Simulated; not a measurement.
Relaxations of different proposals for one formula. H12Si5. Multiplicity 1 throughout.

Level of theory: B3LYP (VWN5)/def2-TZVP, restricted.

```tsv
	start	first stationary point	final structure	point group	ΔE (kcal/mol)
A	[SiH3][Si]([SiH3])([SiH3])[SiH3]	minimum	same bonds	Td	0.0
B	[SiH3][SiH2][SiH2][SiH2][SiH3]	very flat minimum	same bonds	C1	3.0
C	[SiH3][SiH2][SiH]([SiH3])[SiH3]	minimum	same bonds	C1	1.5
```

ΔE is the electronic energy of the final structure above the lowest one found. Bonds are judged by distance (1.2 times the sum of covalent radii, 1.32 for bridging hydrogen, 1.5 where pieces are held stiffly; atoms across a flat four-ring of two O, N, S or halogen bridges, and doubly bridged s-block atoms, are not joined). A few starts can't show that the lowest structure is among them. Each isomer stands in the conformation that its start led to.
